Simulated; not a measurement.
C2H8InNS, SMILES `C[CH2][In]([NH2])[SH]`. Total charge 0; spin multiplicity 1. Correlated methods include outer-core shells of In, which these sets cover unevenly. In: def2 effective core potential.

```xyz
13

C    -1.908   -1.118   -0.276
C    -0.860   -0.289   -1.006
In    0.735    0.385    0.270
N     2.239    1.650   -0.192
S     0.691   -0.245    2.589
H    -2.380   -0.557    0.533
H    -1.477   -2.019    0.169
H    -2.703   -1.441   -0.956
H    -1.303    0.602   -1.458
H    -0.404   -0.855   -1.822
H     2.525    1.750   -1.154
H     3.048    1.688    0.408
H     1.798    0.450    2.896
```

(1) Give the diagnostics of a CCSD(T)/def2-TZVPP run (frozen core). (An estimate is asked.)

Answers

(1) The calculation gave: T1 = 0.0130, largest single amplitude 0.029, largest double 0.022, (T) share of the correlation energy 3.8 %, 10 CCSD cycles. The RHF solution is stable towards an unrestricted one. T1 lies under the customary mark of 0.02 for closed shells.
